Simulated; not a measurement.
The gradient vanishes at this geometry of C2H7ClSi, reached from a start meant as C2H7ClSi (point group C1).

```xyz
11

Si     0.0761    -0.6044    -0.4819
C     -1.5938     0.0646     0.0510
C      1.4973     0.2852     0.4100
Cl     1.4561     2.0563     0.0492
H     -2.4047    -0.4450    -0.4888
H     -1.7545    -0.0867     1.1283
H     -1.6627     1.1408    -0.1601
H      0.2783    -0.4422    -1.9549
H      0.1973    -2.0615    -0.1415
H      1.4320     0.1788     1.5013
H      2.4787    -0.0860     0.0871
```
Charge 0, spin multiplicity 1.

Task: Minimum or saddle, according to PBE/def2-TZVP, restricted?

Result: Minimum. Modes (cm⁻¹): 85, 133, 164, 235, 463, 561, 597, 663, 718, 745, 797, 859 (the lowest ones). The intended structure (SMILES [SiH3]CCCl) lies 38.48 kJ/mol higher at this level.
